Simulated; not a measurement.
## One step, several reactants

Four-centre ligand exchange: in every member these bonds form or tighten: F–Si, H–Si; these break or loosen: F–H, Si–Si. Only the spectator groups change.

Gas-phase electronic energies, without zero-point energy, by CCSD(T) at an estimated basis limit (MP2 extrapolated from triple and quadruple zeta, plus CCSD(T) − MP2 in triple zeta); the program, def2-TZVPP and QZVPP, frozen cores, on PBE0-D4/def2-TZVP structures. Extrapolation: Hartree–Fock as exp(−7.88 √X), correlation as X^−2.97. All energies, in kcal/mol, count from the separated reactants, without counterpoise correction; the start and end structures are the complexes reached by relaxing down from the saddle, and deeper ones may exist. Brackets give SMILES, or, where every atom is bracketed, only which atoms are joined. Steps whose reference was doubtful or whose search ended elsewhere are left out.

| reactants | products | start structure | saddle | end structure | saddle by PBE-D4/TZ |
| --- | --- | --- | --- | --- | --- |
| Si₂H₅Cl ([SiH3][SiH2][Cl]) + HF | SiH₂ClF ([F][SiH2][Cl]) + SiH₄ | -1.97 | 35.42 | -34.29 | 24.26 |
| CH₆Cl₂Si₂ ([CH3][Si]([SiH3])([Cl])[Cl]) + HF | CH₃Cl₂FSi ([CH3][Si]([F])([Cl])[Cl]) + SiH₄ | -1.97 | 38.47 | -36.07 | 27.31 |
| CH₈Si₂ ([CH3][SiH2][SiH3]) + HF | CH₅FSi ([CH3][SiH2][F]) + SiH₄ | -2.41 | 36.64 | -33.89 | 25.76 |
| Si₄H₉F ([F][Si]([SiH3])([SiH3])[SiH3]) + HF | Si₃H₆F₂ ([F][Si]([F])([SiH3])[SiH3]) + SiH₄ | -2.02 | ? | -33.37 | 22.75 |
| CH₁₂Si₄ ([CH3][Si]([SiH3])([SiH3])[SiH3]) + HF | CH₉FSi₃ ([CH3][Si]([F])([SiH3])[SiH3]) + SiH₄ | -2.53 | 41.13 | -27.74 | 29.16 |

Question: Fit a straight line of the saddle against the PBE-D4 saddle to the 4 complete rows, and use it to predict the missing value.

Answer: Means: x̄ = 26.62, ȳ = 37.91. Σ(x − x̄)(y − ȳ) = 15.53 and Σ(x − x̄)² = 13.24, so the slope is 1.174 (correlation 0.99). For x = 22.75: y = 37.91 + 1.174 × (22.75 − (26.62)) = 33.37 kcal/mol. The calculation gives 33.44 kcal/mol, so the line misses by 0.07 kcal/mol (this x lies outside the fitted range).

Above its own start structure that saddle lies 35.46 kcal/mol.

Question: How do the PBE-D4 saddles lie against the coupled-cluster estimate?

Answer: All lower, by 10.68 to 11.97 kcal/mol.

T1 diagnostic: at most 0.015.

For scale, one of the runs: CCSD(T)/def2-TZVPP, 412 basis functions, launched by `dft run in.yaml --threads 4 --pin off --events-out ev --progress --plain --max-ram 66560MiB --backend cuda --devices 0, --max-vram 37GiB`. The run took 21 s on 4 CPU threads of an AMD EPYC 7R13 and a share of one NVIDIA H100 (shared host), with 1 GiB of host memory at its peak.
